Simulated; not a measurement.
C2H3NSi, SMILES `[C-]#[N+][C][SiH3]` (excited singlet) (charge 0, multiplicity 1). This singlet is an excited state, 0.36 eV above the relaxed triplet at the level frozen-core fic-MRCISD+Q@CASSCF(2e,2o)/cc-pVTZ.

Cartesian coordinates (Å):
SMILES: [C]([SiH3])[N+]#[C-]
```xyz
7

C      2.8555    -0.0316    -0.2199
N      1.7338    -0.3567     0.0729
C      0.5811    -0.7926     0.4345
Si    -0.9785     0.1604    -0.0161
H     -1.6086     0.4345     1.2993
H     -1.7824    -0.8294    -0.7754
H     -0.8010     1.4155    -0.7954
```
Charge 0, multiplicity 1.

The restricted HF start is unstable towards unrestricted orbitals.

Give the natural occupations of the active orbitals, the CASSCF energy and the corrected energy for the program with frozen-core SC-NEVPT2@CASSCF(6e,6o)/cc-pVTZ // PBE0-D3(BJ)/def2-TZVP.


The natural occupations comes out as 1.98, 1.97, 1.95, 0.05, 0.03, 0.02 and the CASSCF energy is -420.8548 Ha. The corrected energy is -421.3052 Ha.
